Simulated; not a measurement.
The numbers below are computed, except where a source is named.
Dynamic dipole polarisability and lines of the radium ion Ra8+, [Hg]. Level of theory: scalar-relativistic Kohn-Sham, exchange-only LDA, spin-unpolarised, spherical densities, finite nucleus; Fermi nuclear charge, rms radius of each element as measured or else 0.836 A^(1/3) + 0.57 fm (a radial shooting solver on a logarithmic mesh with Libxc functionals). Time-dependent linear response with the Hartree and adiabatic exchange-only LDA kernel, continuum included through the Sternheimer equations, no spin-orbit coupling, so fine structure and intercombination lines are absent. Lines are the poles of the dipole polarisability below minus the highest occupied eigenvalue, found on a grid refined at the orbital gaps; the lowest seven at most are given, and weak or close lines can be missed. The first line takes the name of the lowest orbital gap if no other gap lies below it; otherwise a line is named after a gap within 0.6 % of it, if that gap stands alone.

| photon energy (eV) | alpha (bohr^3) |
|---|---|
| 0 | 3.142 |
| 1.969 | 3.153 |
| 13.786 | 3.887 |
| 25.602 | 36.16 |
| 37.418 | -0.3442 |
| 49.234 | 1.082 |
| 61.051 | 2.666 |
| 72.867 | 0.9126 |
| 84.683 | 4.083 |

Lines (eV, oscillator strength): 26.328 (47.09 nm, 6s-6p), f = 1.77; 66.240 (18.72 nm, unassigned), f = 1.29; 83.260 (14.89 nm, unassigned), f = 0.0764; 86.655 (14.31 nm, 6s-8p), f = 0.304; 90.823 (13.65 nm, unassigned), f = 0.616; 94.442 (13.13 nm, unassigned), f = 9.91. Higher lines, where found, are left out when the end of the mesh affects them. Those listed give 96 % of the static polarisability (sum of f/w^2). Orbital energy gaps for comparison: 6s-6p 23.461 eV; 5d-6p 64.763 eV; 6s-7p 67.843 eV; 5d-5f 81.450 eV; 6s-8p 86.839 eV. At laser wavelengths: 1550 nm 3.144, 1064 nm 3.146, 780 nm 3.149, 532 nm 3.158, 355 nm 3.178, 266 nm 3.207, 193 nm 3.268 bohr^3.

The run behind this took 11 s of wall time on one thread (processor not recorded).
